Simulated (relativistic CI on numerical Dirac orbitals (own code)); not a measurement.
Computed by Dirac-Coulomb-Breit CI, KLI orbitals optimised for each configuration, a model potential for QED, unscaled Slater integrals (own radial code, finite nucleus).

The strongest absorption lines from the ground level of an ion, among the configurations computed and to levels below about 39000 eV (vacuum wavelength in Å, gf): 0.3881 (0.47), 0.3884 (0.85), 0.3884 (1.6), 0.4185 (0.41), 0.4226 (0.56), 0.5541 (2.1), 1.1378 (1.2), 1.1382 (0.3).

**Question.** Which ion is it?
A. Ds101+
B. Ds103+
C. Ds105+
D. Og111+

**Answer.** B. Ds103+ has 7 electrons and the ground level 2s²2p³ ²P°3/2; the strongest line goes to 2s²2p²3d ²D5/2. The pattern of lines fixes the number of electrons, and along that sequence the line energies rise steadily with the charge (about as its square where n changes within one kind of shell, about linearly where n is kept but much faster in heavy ions where fine structure, which grows about as Z⁴, sets the gap, and irregularly where shells cross), which fixes Z. Configurations outside the model, such as inner-shell arrays, can give stronger lines. At this charge energies of transitions that change n are usually good to better than 1 %, and those within a shell (Δn = 0) to a few per cent.

LS names give the leading component of a level, which can be under half, so a name can repeat, a term be missing and a line seem to break the LS rules.

Cost: the run behind this took 0.63 s on one thread (processor not recorded).
